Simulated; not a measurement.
Species: Pa. Configuration: [Rn] 5f2 6d0.75 7s2 7p0.25 (fractional occupations, a model configuration).

Calculated with a radial shooting solver on a logarithmic mesh with Libxc functionals: scalar-relativistic Kohn-Sham, r2SCAN, spin-unpolarised, spherical densities, finite nucleus; meta-GGA in the generalised Kohn-Sham scheme; Fermi nuclear charge, rms radius 5.6995 fm.

Energy parts (hartree):
total: -27193.7798
kinetic: 31802.0277
electron-nucleus: -68675.0246
Hartree: 10142.1188
exchange-correlation: -462.9017

Orbitals (lengths in bohr, moments of r in powers of bohr):
orbital	occ.	eigenvalue (hartree)	<1/r>
1s	2	-4153.338	120.2
2s	2	-774.6987	28.35
2p	6	-646.2758	23.82
3s	2	-195.4005	10.47
3p	6	-159.5128	9.190
3d	10	-127.6893	8.528
4s	2	-49.74975	4.558
4p	6	-37.97707	4.027
4d	10	-25.85751	3.635
4f	14	-12.96650	3.285
5s	2	-11.00792	2.034
5p	6	-7.40420	1.761
5d	10	-3.51418	1.456
5f	2	-0.09739	0.8572
6s	2	-1.74225	0.8666
6p	6	-0.87414	0.6934
6d	0.75	-0.09854	0.3991
7s	2	-0.16765	0.3003
7p	0.25	-0.04731	0.2141

The highest occupied level is 7p at -1.287 eV. The density falls to 0.001 e/bohr^3 at r = 5.53 bohr.

Timing: the run behind this took 0.21 s of wall time on one thread (processor not recorded).
